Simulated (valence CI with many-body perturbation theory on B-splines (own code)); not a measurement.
# Db²³⁺: E2, M1 decay

Calculated by valence CI with perturbative core correlation (CI+MBPT): four valence electrons over a frozen Dirac-Fock core [Xe] 4f14 5d10, a basis of 7 s, 7 p, 7 d, 7 f, 4 g, 2 h functions for each j, with the one-electron correlation potential Σ1 (screened to all orders), the two-electron term Σ2, the three-electron term Σ3, Breit, model QED; selected single and double excitations, second order for the rest, scaled by the run's own slope (own B-spline code, finite nucleus).

No measured spectrum was set against this ion. As an estimate, terms of the open shell hold to a few per cent of their energy, and close levels can change places; configurations with another count of f electrons can be misplaced by thousands of cm⁻¹. The start configuration was taken from a lighter ion of the sequence.

Lines 1 to 50 of 51 in falling wavelength, among levels below 42.627 eV, chosen from the decays that carry over 1 % of a level's rate. Wavelengths and rates use the calculated energies, so an error of 2000 cm⁻¹ moves a line at 7969 Å by 16 % and its rate by three times that or more. Electric multipoles are in the length gauge, E1 and E2 with the static RPA response of the core. S is in atomic units (e²a₀⁴ for E2 and M2, e²a₀⁶ for E3), for M1 in squared Bohr magnetons. Weak lines are less certain than strong ones. Lines between different terms over intervals too small for the method are left out, as are lines whose strength nearly cancels. The highest levels of a list are the least certain.

Levels are named by their leading jj configuration (3d3/2^4 stands for four electrons in 3d with j = 3/2), which in mixed levels can hold well under half, so a name can repeat and another be missing. Letters in brackets count levels of one name in rising energy.

| λ vac (Å) | Upper | Lower | Type | A (s⁻¹) | S (a.u.) |
| --- | --- | --- | --- | --- | --- |
| 11130 | (5f5/2 5f7/2 6s^2) J=1 | (5f5/2 5f7/2 6s^2) J=2 | M1 | 7.72e+00 | 1.19e+00 |
| 7969 | (5f5/2^2 5f7/2 6s) J=8 | (5f5/2^2 5f7/2 6s) J=7 [a] | M1 | 4.85e+01 | 1.55e+01 |
| 7962 | (5f5/2^2 6s^2) J=2 | (5f5/2^2 6s^2) J=4 | E2 | 1.41e-03 | 2.02e-01 |
| 5715 | (5f5/2^2 5f7/2 6s) J=7 [a] | (5f5/2^2 5f7/2 6s) J=6 [a] | M1 | 2.28e+02 | 2.36e+01 |
| 5377 | (5f5/2 5f7/2 6s^2) J=2 | (5f5/2 5f7/2 6s^2) J=3 | M1 | 4.76e+01 | 1.37e+00 |
| 5061 | (5f5/2 5f7/2^2 6s) J=8 [b] | (5f5/2 5f7/2^2 6s) J=7 [b] | M1 | 5.00e+01 | 4.08e+00 |
| 5009 | (5f5/2 5f7/2^2 6s) J=8 [a] | (5f5/2^2 5f7/2 6s) J=7 [b] | M1 | 7.88e+01 | 6.24e+00 |
| 4414 | (5f5/2 5f7/2 6s^2) J=6 | (5f5/2 5f7/2 6s^2) J=5 | M1 | 1.51e+02 | 6.25e+00 |
| 4136 | (5f5/2 5f7/2^2 6s) J=9 | (5f5/2 5f7/2^2 6s) J=8 [a] | M1 | 1.37e+02 | 6.85e+00 |
| 3849 | (5f5/2 5f7/2 6s^2) J=1 | (5f5/2^2 6s^2) J=0 | M1 | 2.54e+02 | 1.61e+00 |
| 3698 | (5f5/2 5f7/2^2 6s) J=6 [a] | (5f5/2^2 5f7/2 6s) J=6 [b] | M1 | 1.21e+02 | 2.95e+00 |
| 3606 | (5f5/2^2 5f7/2 6s) J=6 [a] | (5f5/2^3 6s) J=5 | M1 | 9.96e+02 | 2.25e+01 |
| 3571 | (5f5/2^3 5f7/2) J=5 [a] | (5f5/2^4) J=4 | M1 | 9.54e+02 | 1.77e+01 |
| 3455 | (5f5/2 5f7/2^2 6s) J=8 [a] | (5f5/2^2 5f7/2 6s) J=8 | M1 | 3.69e+02 | 9.60e+00 |
| 3451 | (5f7/2^2 6s^2) J=6 | (5f5/2 5f7/2 6s^2) J=6 | M1 | 1.88e+02 | 3.72e+00 |
| 3234 | (5f5/2 5f7/2^2 6s) J=8 [b] | (5f5/2 5f7/2^2 6s) J=8 [a] | M1 | 1.13e+02 | 2.41e+00 |
| 3213 | (5f5/2 5f7/2^2 6s) J=7 [b] | (5f5/2^2 5f7/2 6s) J=7 [b] | M1 | 3.80e+02 | 7.01e+00 |
| 2975 | (5f5/2 5f7/2 6s^2) J=3 | (5f5/2^2 6s^2) J=2 | M1 | 7.22e+02 | 4.93e+00 |
| 2882 | (5f7/2^2 6s^2) J=2 | (5f5/2 5f7/2 6s^2) J=1 | M1 | 2.83e+02 | 1.26e+00 |
| 2879 | (5f5/2 5f7/2^2 6s) J=6 [a] | (5f5/2^2 5f7/2 6s) J=5 [b] | M1 | 1.15e+02 | 1.32e+00 |
| 2840 | (5f5/2^2 6s^2) J=0 | (5f5/2^2 6s^2) J=2 | E2 | 9.22e-01 | 1.52e-01 |
| 2589 | (5f5/2 5f7/2 6s^2) J=5 | (5f5/2^2 6s^2) J=4 | M1 | 1.25e+03 | 8.88e+00 |
| 2479 | (5f7/2^3 6s) J=8 | (5f5/2 5f7/2^2 6s) J=8 [a] | M1 | 5.20e+02 | 5.00e+00 |
| 2435 | (5f5/2 5f7/2^2 6s) J=8 [b] | (5f5/2 5f7/2^2 6s) J=7 [a] | M1 | 3.18e+02 | 2.90e+00 |
| 2410 | (5f5/2 5f7/2^2 6s) J=8 [a] | (5f5/2^2 5f7/2 6s) J=7 [a] | M1 | 4.91e+02 | 4.33e+00 |
| 2382 | (5f7/2^2 6s^2) J=4 | (5f5/2 5f7/2 6s^2) J=3 | M1 | 8.61e+02 | 3.88e+00 |
| 2375 | (5f7/2^2 6s^2) J=4 | (5f5/2 5f7/2 6s^2) J=4 | M1 | 7.27e+02 | 3.25e+00 |
| 2340 | (5f5/2^2 5f7/2 6s) J=5 [a] | (5f5/2^3 6s) J=4 | M1 | 1.18e+03 | 6.17e+00 |
| 2296 | (5f5/2 5f7/2^2 6s) J=7 [b] | (5f5/2^2 5f7/2 6s) J=6 [b] | M1 | 6.63e+02 | 4.46e+00 |
| 2290 | (5f7/2^2 6s^2) J=2 | (5f5/2 5f7/2 6s^2) J=2 | M1 | 1.05e+03 | 2.34e+00 |
| 2172 | (5f5/2 5f7/2 6s^2) J=4 | (5f5/2^2 6s^2) J=4 | M1 | 4.37e+02 | 1.49e+00 |
| 2166 | (5f5/2 5f7/2 6s^2) J=3 | (5f5/2^2 6s^2) J=4 | M1 | 4.36e+01 | 1.15e-01 |
| 2069 | (5f5/2^2 5f7/2 6s) J=0 | (5f5/2^3 6s) J=1 | M1 | 5.40e+02 | 1.77e-01 |
| 2047 | (5f5/2 5f7/2^2 6s) J=7 [a] | (5f5/2^2 5f7/2 6s) J=6 [a] | M1 | 1.50e+03 | 7.15e+00 |
| 2038 | (5f5/2 5f7/2^2 6s) J=6 [a] | (5f5/2^2 5f7/2 6s) J=5 [a] | M1 | 1.85e+03 | 7.54e+00 |
| 2019 | (5f7/2^2 6s^2) J=4 | (5f5/2 5f7/2 6s^2) J=5 | M1 | 1.15e+02 | 3.15e-01 |
| 1981 | (5f7/2^3 6s) J=8 | (5f5/2 5f7/2^2 6s) J=7 [a] | M1 | 1.01e+03 | 4.94e+00 |
| 1965 | (5f5/2 5f7/2^2 6s) J=8 [b] | (5f5/2^2 5f7/2 6s) J=7 [b] | M1 | 2.85e+02 | 1.36e+00 |
| 1937 | (5f7/2^2 6s^2) J=6 | (5f5/2 5f7/2 6s^2) J=5 | M1 | 1.32e+03 | 4.61e+00 |
| 1918 | (5f5/2 5f7/2^3) J=10 | (5f5/2^2 5f7/2^2) J=9 | M1 | 9.64e+02 | 5.30e+00 |
| 1915 | (5f5/2 5f7/2 6s^2) J=2 | (5f5/2^2 6s^2) J=2 | M1 | 7.96e+02 | 1.04e+00 |
| 1883 | (5f5/2 5f7/2^2 6s) J=9 | (5f5/2^2 5f7/2 6s) J=8 | M1 | 4.30e+02 | 2.02e+00 |
| 1671 | (5f5/2 5f7/2^2 6s) J=8 [b] | (5f5/2^2 5f7/2 6s) J=8 | M1 | 5.42e+01 | 1.59e-01 |
| 1658 | (5f7/2^3 6s) J=8 | (5f5/2^2 5f7/2 6s) J=7 [b] | M1 | 3.28e+02 | 9.43e-01 |
| 1634 | (5f5/2 5f7/2 6s^2) J=1 | (5f5/2^2 6s^2) J=2 | M1 | 1.39e+02 | 6.75e-02 |
| 1606 | (5f7/2^2 6s^2) J=2 | (5f5/2 5f7/2 6s^2) J=3 | M1 | 4.96e+02 | 3.81e-01 |
| 1381 | (5f5/2 5f7/2^2 6s) J=8 [b] | (5f5/2^2 5f7/2 6s) J=7 [a] | M1 | 2.01e+02 | 3.33e-01 |
| 1311 | (5f7/2^2 6s^2) J=0 | (5f5/2 5f7/2 6s^2) J=1 | M1 | 4.71e+03 | 3.93e-01 |
| 1229 | (5f5/2 5f7/2^2 6s) J=6 [a] | (5f5/2^3 6s) J=5 | M1 | 1.16e+02 | 1.04e-01 |
| 431.5 | (5f5/2 6s^2 6p1/2) J=3 | (5f5/2^2 6s^2) J=4 | E2 | 7.15e+03 | 6.68e-01 |

Cost: the calculation behind this took 5.2 min (wall time) on one thread of Intel Xeon at 2.3 GHz. The host was shared, so the time is rough.
